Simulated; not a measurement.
Reaction (redistribution): `C[SiH2]CF` + `OBCCBr` → `FC[SiH2]CBr` + `CCBO`

Calculated with an electronic-structure code (gas phase, PBE0-D4/def2-TZVP geometries, no zero-point term in ΔE). CCSD(T)/CBS is the MP2 limit (def2-TZVPP, def2-QZVPP) plus CCSD(T) − MP2 in def2-TZVPP, frozen cores. Functionals use def2-TZVPP. B3LYP here is the variant with VWN-RPA as its local correlation; programs differ in this. For Br outer-core shells are correlated without core-valence functions, which leaves a few kJ/mol of doubt a bond. Scalar relativity is left out up to krypton. One conformer a species, not always the lowest.

```csv
level,ΔE (kcal/mol),difference from CCSD(T)/CBS
PBE-D4,4.6,-0.2
r2SCAN-D4,5.4,0.6
PBE0-D4,4.8,0.0
B3LYP-D4,4.8,0.0
ωB97X-V,4.9,0.1
B2PLYP,4.9,0.1
PBE,4.5,-0.3
r2SCAN,5.3,0.5
PBE0,4.8,0.0
B3LYP,4.7,-0.1
MP2/def2-TZVPP,5.2,0.4
SCS-MP2/def2-TZVPP,4.9,0.1
CCSD(T)/def2-TZVPP,4.9,0.1
HF/def2-QZVPP,5.0,0.2
MP2/CBS(def2),5.2,0.4
CCSD/CBS(def2),4.8,0.0
CCSD(T)/CBS,4.8,0
```

Largest T1 diagnostic among the species: 0.011.

CCSD(T)/CBS has its own doubt, a few kJ/mol and more with outer-core shells, so smaller differences from it don't rank the levels.

Wall times of runs on species here: CCSD(T)/def2-TZVPP single point (4 runs), 9 s to 8.8 min each. They ran on 2 to 4 threads of various AMD EPYC and Arm Neoverse processors (where recorded), plus one NVIDIA H100 GPU for one of the runs. Some shared hosts and GPUs; development build.
